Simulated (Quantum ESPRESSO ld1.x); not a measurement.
ld1.x (Quantum ESPRESSO 7.5) input

```
 &input
    zed=101.0,
    iswitch=1,
    rel=1,
    lsd=1,
    dft='PW',
    config='[Hg] 5f14 6p5 7s0 6d0',
    verbosity='high',
    prefix='ld1',
    max_out_wfc=37,
    file_charge='ld1.rho',
 /
```

Command: `OMP_NUM_THREADS=1 ld1.x < ld1.in > ld1.out`

Standard output:

```
     Program LD1 v.7.5 starts

     --------------------------- All-electron run ----------------------------

     scalar relativistic calculation

     atomic number is101.00
     dft =PW   lsd =1 sic =0 latt =0  beta=0.20 tr2=1.0E-14
     Exchange-correlation= PW
                           (   1   4   0   0   0   0   0)
     mesh =2153 r(mesh) =  99.57185 a.u. xmin = -8.00 dx = 0.00800
     1 Ry =  13.60569312 eV, c = 137.03599908

     n l     nl                  e(Ry)          e(Ha)          e(eV)
     1 0     1S 1( 1.00)  -10774.848964394   -5387.424482197-146599.2884562
     2 0     2S 1( 1.00)   -2091.300014641   -1045.650007320 -28453.5862273
     2 1     2P 1( 3.00)   -1668.620659885    -834.310329942 -22702.7406371
     3 0     3S 1( 1.00)    -543.669846517    -271.834923258  -7397.0050919
     3 1     3P 1( 3.00)    -428.977391728    -214.488695864  -5836.5347486
     4 0     4S 1( 1.00)    -146.203286571     -73.101643286  -1989.1970507
     4 1     4P 1( 3.00)    -108.954662963     -54.477331482  -1482.4037086
     3 2     3D 1( 5.00)    -344.572042882    -172.286021441  -4688.1414742
     5 0     5S 1( 1.00)     -34.404856544     -17.202428272   -468.1019201
     5 1     5P 1( 3.00)     -22.401433294     -11.200716647   -304.7870269
     4 2     4D 1( 5.00)     -76.815448818     -38.407724409  -1045.1274237
     6 0     6S 1( 1.00)      -5.642629674      -2.821314837    -76.7718878
     5 2     5D 1( 5.00)     -11.349356720      -5.674678360   -154.4158647
     4 3     4F 1( 7.00)     -44.490594277     -22.245297139   -605.3253726
     5 3     5F 1( 7.00)      -1.421027558      -0.710513779    -19.3340649
     6 1     6P 1( 3.00)      -2.966979677      -1.483489839    -40.3678150
     7 0     7S 1( 0.00)      -1.189623980      -0.594811990    -16.1856588
     6 2     6D 1( 0.00)      -0.980597934      -0.490298967    -13.3417146
     1 0     1S 2( 1.00)  -10774.845297888   -5387.422648944-146599.2385708
     2 0     2S 2( 1.00)   -2091.297921255   -1045.648960627 -28453.5577453
     2 1     2P 2( 3.00)   -1668.617876797    -834.308938398 -22702.7027712
     3 0     3S 2( 1.00)    -543.668052773    -271.834026386  -7396.9806868
     3 1     3P 2( 3.00)    -428.975486133    -214.487743066  -5836.5088216
     4 0     4S 2( 1.00)    -146.200345888     -73.100172944  -1989.1570406
     4 1     4P 2( 3.00)    -108.951482728     -54.475741364  -1482.3604393
     3 2     3D 2( 5.00)    -344.570171906    -172.285085953  -4688.1160183
     5 0     5S 2( 1.00)     -34.399081566     -17.199540783   -468.0233475
     5 1     5P 2( 3.00)     -22.395453420     -11.197726710   -304.7056666
     4 2     4D 2( 5.00)     -76.812102894     -38.406051447  -1045.0819001
     6 0     6S 2( 1.00)      -5.603933752      -2.801966876    -76.2454029
     5 2     5D 2( 5.00)     -11.340198071      -5.670099035   -154.2912549
     4 3     4F 2( 7.00)     -44.487458966     -22.243729483   -605.2827145
     5 3     5F 2( 7.00)      -1.396076656      -0.698038328    -18.9945906
     6 1     6P 2( 2.00)      -2.922604137      -1.461302068    -39.7640550
     7 0     7S 2( 0.00)      -1.175446274      -0.587723137    -15.9927613
     6 2     6D 2( 0.00)      -0.953647308      -0.476823654    -12.9750326

     final scf error:  6.2E-15 reached in  27 iterations

     Etot =  -71270.656394 Ry,  -35635.328197 Ha, -969686.679577 eV
     Total magnetization:    1.00 Bohr mag.

     Ekin =   88105.100319 Ry,   44052.550159 Ha, 1198730.957505 eV
     Encl = -184364.810038 Ry,  -92182.405019 Ha,-2508411.028062 eV
     Eh   =   26077.764795 Ry,   13038.882397 Ha,  354806.065129 eV
     Exc  =   -1088.711469 Ry,    -544.355735 Ha,  -14812.674148 eV

     normalization and overlap integrals

     s(1S/1S) =  1.000000  <r> =   0.0118  <r2> =    0.0002  r(max) =   0.0067
     s(1S/2S) = -0.069056
     s(1S/3S) = -0.029886
     s(1S/4S) = -0.015377
     s(1S/5S) = -0.008058
     s(1S/6S) = -0.003546
     s(1S/7S) = -0.001277
     s(2S/2S) =  1.000000  <r> =   0.0494  <r2> =    0.0029  r(max) =   0.0415
     s(2S/3S) = -0.020113
     s(2S/4S) = -0.009824
     s(2S/5S) = -0.005082
     s(2S/6S) = -0.002229
     s(2S/7S) = -0.000803
     s(2P/2P) =  1.000000  <r> =   0.0475  <r2> =    0.0028  r(max) =   0.0365
     s(2P/3P) = -0.014615
     s(2P/4P) = -0.006835
     s(2P/5P) = -0.003395
     s(2P/6P) = -0.001269
     s(3S/3S) =  1.000000  <r> =   0.1279  <r2> =    0.0188  r(max) =   0.1182
     s(3S/4S) = -0.007376
     s(3S/5S) = -0.003653
     s(3S/6S) = -0.001587
     s(3S/7S) = -0.000570
     s(3P/3P) =  1.000000  <r> =   0.1347  <r2> =    0.0211  r(max) =   0.1240
     s(3P/4P) = -0.005903
     s(3P/5P) = -0.002806
     s(3P/6P) = -0.001040
     s(4S/4S) =  1.000000  <r> =   0.2745  <r2> =    0.0850  r(max) =   0.2631
     s(4S/5S) = -0.002733
     s(4S/6S) = -0.001152
     s(4S/7S) = -0.000413
     s(4P/4P) =  1.000000  <r> =   0.3005  <r2> =    0.1025  r(max) =   0.2850
     s(4P/5P) = -0.002157
     s(4P/6P) = -0.000778
     s(3D/3D) =  1.000000  <r> =   0.1231  <r2> =    0.0177  r(max) =   0.1016
     s(3D/4D) = -0.004331
     s(3D/5D) = -0.001840
     s(3D/6D) = -0.000423
     s(5S/5S) =  1.000000  <r> =   0.5549  <r2> =    0.3443  r(max) =   0.5320
     s(5S/6S) = -0.000804
     s(5S/7S) = -0.000284
     s(5P/5P) =  1.000000  <r> =   0.6323  <r2> =    0.4490  r(max) =   0.5998
     s(5P/6P) = -0.000534
     s(4D/4D) =  1.000000  <r> =   0.3104  <r2> =    0.1107  r(max) =   0.2873
     s(4D/5D) = -0.001595
     s(4D/6D) = -0.000359
     s(6S/6S) =  1.000000  <r> =   1.2321  <r2> =    1.6985  r(max) =   1.1195
     s(6S/7S) = -0.000155
     s(5D/5D) =  1.000000  <r> =   0.7311  <r2> =    0.6076  r(max) =   0.6656
     s(5D/6D) = -0.000240
     s(4F/4F) =  1.000000  <r> =   0.2996  <r2> =    0.1041  r(max) =   0.2448
     s(4F/5F) = -0.000837
     s(5F/5F) =  1.000000  <r> =   1.1024  <r2> =    1.5139  r(max) =   0.8129
     s(6P/6P) =  1.000000  <r> =   1.5832  <r2> =    2.8276  r(max) =   1.3783
     s(7S/7S) =  1.000000  <r> =   3.1277  <r2> =   10.9103  r(max) =   2.8091
     s(6D/6D) =  1.000000  <r> =   2.6005  <r2> =    7.8215  r(max) =   2.0894
     s(1S/1S) =  1.000000  <r> =   0.0118  <r2> =    0.0002  r(max) =   0.0067
     s(1S/2S) = -0.069056
     s(1S/3S) = -0.029886
     s(1S/4S) = -0.015377
     s(1S/5S) = -0.008058
     s(1S/6S) = -0.003554
     s(1S/7S) = -0.001260
     s(2S/2S) =  1.000000  <r> =   0.0494  <r2> =    0.0029  r(max) =   0.0415
     s(2S/3S) = -0.020113
     s(2S/4S) = -0.009824
     s(2S/5S) = -0.005082
     s(2S/6S) = -0.002234
     s(2S/7S) = -0.000792
     s(2P/2P) =  1.000000  <r> =   0.0475  <r2> =    0.0028  r(max) =   0.0365
     s(2P/3P) = -0.014615
     s(2P/4P) = -0.006835
     s(2P/5P) = -0.003395
     s(2P/6P) = -0.001269
     s(3S/3S) =  1.000000  <r> =   0.1279  <r2> =    0.0188  r(max) =   0.1182
     s(3S/4S) = -0.007376
     s(3S/5S) = -0.003653
     s(3S/6S) = -0.001590
     s(3S/7S) = -0.000563
     s(3P/3P) =  1.000000  <r> =   0.1347  <r2> =    0.0211  r(max) =   0.1240
     s(3P/4P) = -0.005903
     s(3P/5P) = -0.002807
     s(3P/6P) = -0.001040
     s(4S/4S) =  1.000000  <r> =   0.2745  <r2> =    0.0850  r(max) =   0.2631
     s(4S/5S) = -0.002733
     s(4S/6S) = -0.001155
     s(4S/7S) = -0.000407
     s(4P/4P) =  1.000000  <r> =   0.3005  <r2> =    0.1025  r(max) =   0.2850
     s(4P/5P) = -0.002158
     s(4P/6P) = -0.000778
     s(3D/3D) =  1.000000  <r> =   0.1231  <r2> =    0.0177  r(max) =   0.1016
     s(3D/4D) = -0.004331
     s(3D/5D) = -0.001841
     s(3D/6D) = -0.000414
     s(5S/5S) =  1.000000  <r> =   0.5549  <r2> =    0.3443  r(max) =   0.5320
     s(5S/6S) = -0.000805
     s(5S/7S) = -0.000280
     s(5P/5P) =  1.000000  <r> =   0.6323  <r2> =    0.4489  r(max) =   0.5998
     s(5P/6P) = -0.000533
     s(4D/4D) =  1.000000  <r> =   0.3104  <r2> =    0.1107  r(max) =   0.2873
     s(4D/5D) = -0.001595
     s(4D/6D) = -0.000352
     s(6S/6S) =  1.000000  <r> =   1.2309  <r2> =    1.6954  r(max) =   1.1195
     s(6S/7S) = -0.000154
     s(5D/5D) =  1.000000  <r> =   0.7307  <r2> =    0.6068  r(max) =   0.6656
     s(5D/6D) = -0.000235
     s(4F/4F) =  1.000000  <r> =   0.2996  <r2> =    0.1041  r(max) =   0.2448
     s(4F/5F) = -0.000840
     s(5F/5F) =  1.000000  <r> =   1.0990  <r2> =    1.5059  r(max) =   0.8064
     s(6P/6P) =  1.000000  <r> =   1.5853  <r2> =    2.8376  r(max) =   1.3783
     s(7S/7S) =  1.000000  <r> =   3.1503  <r2> =   11.0673  r(max) =   2.8091
     s(6D/6D) =  1.000000  <r> =   2.6416  <r2> =    8.0838  r(max) =   2.1231

     ------------------------ End of All-electron run ------------------------
```

Run on one thread of a shared host, so times are rough (Intel(R) Xeon(R) Processor @ 2.60GHz): 1.1 s of CPU time, 1.2 s wall, 27 iterations on 2153 mesh points.
